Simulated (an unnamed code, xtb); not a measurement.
## Two isomers of C4H8O2Si

Structure a is `O=C[C@@H]1C[C@@H]([SiH3])O1`, a singlet and structure b is `O=CC1([SiH3])COC1`, a singlet. Both are isolated molecules in the gas phase, relaxed with PBE0-D3(BJ)/def2-SVP; the shapes shown needn't be the lowest conformers.

a (Å):

```xyz
15

C     0.4727   -1.9552   -2.4097
C    -0.2329   -1.1892   -1.3163
C     0.1760   -1.5712    0.1200
C    -1.3056   -1.9670    0.2646
O     1.5637   -1.6692   -2.8195
O    -1.5692   -1.6306   -1.1158
Si   -2.3854   -0.9198    1.4278
H    -0.1086   -2.8372   -2.7905
H    -0.1637   -0.1088   -1.5395
H     0.8933   -2.4006    0.1933
H     0.5338   -0.7366    0.7382
H    -1.4628   -3.0463    0.4452
H    -3.8289   -1.1984    1.1755
H    -2.0946    0.5227    1.1693
H    -2.0539   -1.2431    2.8506
```

b (Å):

```xyz
15

C    -1.5667   -1.7079   -1.8499
C    -0.7552   -0.7189   -1.0740
C    -1.4498    0.6270   -0.8003
C     0.2156    0.1456   -1.9168
O    -2.7671   -1.7697   -1.8338
O    -0.5105    1.3252   -1.6130
Si    0.0352   -1.5524    0.4427
H    -0.9590   -2.4240   -2.4657
H     0.8839   -0.5288    1.1202
H    -1.0298   -2.0360    1.3684
H     0.8851   -2.7001    0.0034
H    -2.4833    0.6717   -1.1840
H    -1.4414    0.9852    0.2448
H     1.2628    0.1932   -1.5651
H     0.2246   -0.0899   -2.9977
```

**Question.** Estimate E(b) − E(a) at the level CCSD(T)/def2-SVP + ΔMP2/def2-TZVPP.

**Answer.** Calculated at CCSD(T)/def2-SVP + ΔMP2/def2-TZVPP: E(b) − E(a) = −0.113 eV, so structure b lies lower.

How the difference moves with the method:

```tsv
level	geometry	E(b) − E(a) (eV)	departure from the last row (eV)	job, with rough time for the two
GFN2-xTB	GFN2-xTB	−0.132	−0.019	optimisation
HF/STO-3G	GFN2-xTB	+0.062	+0.175	single point, 0.52 s
r2SCAN-D4/def2-SVP	GFN2-xTB	−0.112	+0.001	single point, 3.2 s
PBE0-D3(BJ)/def2-SVP	PBE0-D3(BJ)/def2-SVP	−0.116	−0.003	optimisation, 72 s
HF/def2-SVP	PBE0-D3(BJ)/def2-SVP	−0.029	+0.084	part of the CCSD(T) run
MP2/def2-SVP	PBE0-D3(BJ)/def2-SVP	−0.127	−0.014	part of the CCSD(T) run
CCSD(T)/def2-SVP	PBE0-D3(BJ)/def2-SVP	−0.091	+0.022	single point
CCSD(T)/def2-SVP + ΔMP2/def2-TZVPP	PBE0-D3(BJ)/def2-SVP	−0.113		single point, 53 s
```

As drawn, both hold the same kinds of bond in the same numbers.

HF/STO-3G puts the two in the other order. The largest departure from CCSD(T)/def2-SVP + ΔMP2/def2-TZVPP is that of HF/STO-3G, 0.175 eV. The last row adds to CCSD(T) the change of the MP2 difference between the two basis sets, here −0.022 eV.

With thermal terms from frequencies at re-optimised GFN2-xTB minima (ideal gas, soft modes damped towards free rotors, one conformer each, 298.15 K, 1 atm): the zero-point term adds +0.009 eV; ΔH is −0.107 and ΔG −0.096 eV.

The correlated steps freeze 11 core orbitals. Mirror images aren't counted in ΔG. Run with the unnamed code, xtb 6.7.1; the last row on 2 threads of Intel(R) Xeon(R) 6975P-C (Granite Rapids) on a shared host.
